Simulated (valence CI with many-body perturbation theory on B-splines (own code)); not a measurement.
# Fl109+: key properties

Method: valence CI with perturbative core correlation (CI+MBPT): three valence electrons over a frozen Dirac-Fock core [He], radial functions for each j: 11 s, 11 p, 9 d, 7 f, 5 g, 2 h, 1 i, with the one-electron correlation potential Σ1 (screened to all orders), the two-electron term Σ2, the three-electron term Σ3, Breit, model QED; selected single and double excitations, second order for the rest (own B-spline code, finite nucleus).

No measured spectrum was set against this ion. As an estimate, large intervals hold to a few tenths of a per cent, small ones and those within an open d or f shell to about a per cent. The start configuration was taken from a lighter ion of the sequence.

Levels are named by their leading jj configuration (3d3/2^4 stands for four electrons in 3d with j = 3/2), which in mixed levels can hold well under half, so a name can repeat and another be missing.

Rates and lifetimes use the calculated energies. Strong lines usually hold to 10 to 20 %, long lifetimes can be off by a factor of two.

Problem. What is the ground level?

Solution. (2s^2 2p1/2) J=1/2, composition 100 % 2s²2p ²P°, g = 0.516.

Problem. Name the longest-lived excited levels whose lifetime is computed, and their main decay.

Solution. (2s 2p1/2^2) J=1/2 at 35.6 Ry lives 26.5 ps, mostly by E1 to (2s^2 2p1/2) J=1/2; (2s 2p1/2 2p3/2) J=5/2 at 954.3 Ry lives 2.00 ps, mostly by E2 to (2s 2p1/2^2) J=1/2.

Problem. Among levels below 3483.4 Ry, which E1 lines absorb most strongly from the ground level?

Solution. to (2s 2p1/2 2p3/2) J=3/2 at 0.09433 nm, f = 0.415; to (2s^2 3d3/2) J=3/2 at 0.03373 nm, f = 0.366; to (2s 2p1/2 2p3/2) J=1/2 at 0.09428 nm, f = 0.213.

Problem. What are the static dipole polarisabilities of the lowest levels?

Solution. (2s^2 2p1/2) J=1/2 1.51e-05 bohr³, of which the core gives 1.98e-08.

Problem. What is the ionisation energy?

Solution. 56170 eV.

Run time: the calculation behind this took 1.8 min of wall time on one thread of Arm Neoverse V1. The host was shared with other jobs, which can slow a run.
